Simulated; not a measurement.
Reaction (ligand exchange at a Ge–O bond): `OC[O][GeH3]` + `O[SiH2]S` → `O[SiH2][S][GeH3]` + `OCO`

Program: an electronic-structure code. Geometries: PBE0-D4/def2-TZVP. ΔE: electronic, gas phase. CBS: MP2 limit from def2 TZ/QZ plus the TZ coupled-cluster correction, frozen cores. This one scheme is used for every species. Functionals use def2-TZVPP. B3LYP here is the variant with VWN-RPA as its local correlation; programs differ in this. For Ge outer-core shells are correlated without core-valence functions, which leaves a few kJ/mol of doubt a bond. Scalar relativity is left out up to krypton. Each species was taken in one conformer, which may not be the lowest.

```
             level  ΔE (kJ/mol)  difference from CCSD(T)/CBS
            PBE-D4        -42.1                         -4.8
         r2SCAN-D4        -36.4                          0.9
           PBE0-D4        -43.9                         -6.6
          B3LYP-D4        -34.4                          2.9
           ωB97X-V        -32.9                          4.4
           ωB97M-V        -36.1                          1.2
            B2PLYP        -30.5                          6.8
               PBE        -39.2                         -1.9
            r2SCAN        -35.8                          1.5
              PBE0        -41.2                         -3.9
             B3LYP        -29.5                          7.8
     HF/def2-TZVPP        -25.0                         12.3
    MP2/def2-TZVPP        -36.1                          1.2
SCS-MP2/def2-TZVPP        -30.3                          7.0
   CCSD/def2-TZVPP        -31.4                          5.9
CCSD(T)/def2-TZVPP        -32.8                          4.5
     HF/def2-QZVPP        -23.7                         13.6
    MP2/def2-QZVPP        -38.2                         -0.9
SCS-MP2/def2-QZVPP        -32.4                          4.9
      HF/CBS(def2)        -23.5                         13.8
     MP2/CBS(def2)        -40.6                         -3.3
    CCSD/CBS(def2)        -35.9                          1.4
       CCSD(T)/CBS        -37.3                            0
```

Largest T1 diagnostic among the species: 0.012.

In def2-TZVPP, CCSD(T) changes the Hartree–Fock value by −7.9 kJ/mol (the triples alone add −1.5 kJ/mol) and MP2 changes it by −11.1 kJ/mol. The D4 term adds −4.9 kJ/mol with B3LYP and −2.7 kJ/mol with PBE0; it sums over pairs of atoms, weighted by their polarisabilities, and B3LYP, whose exchange is more repulsive, gets the larger term.

CCSD(T)/CBS has its own doubt, a few kJ/mol and more with outer-core shells, so smaller differences from it don't rank the levels.

Wall-clock times of runs on species here (7 to 10 atoms): PBE-D4/def2-TZVPP single point (4 runs), 1.1 to 3.9 s each; r2SCAN-D4/def2-TZVPP single point (4 runs), 1.9 to 7.5 s each; B3LYP-D4/def2-TZVPP single point (4 runs), 1.3 to 6.5 s each; wB97M-V/def2-TZVPP single point (4 runs), 3.4 to 17 s each; PBE0-D4/def2-TZVP relaxation (4 runs), 6 to 34 s each; PBE0-D4/def2-TZVP vibrational analysis (3 runs), 80 s to 1.9 min each. They ran on 2 to 4 threads of various AMD EPYC and Intel Xeon processors. The hosts were shared, and the program was a development build.
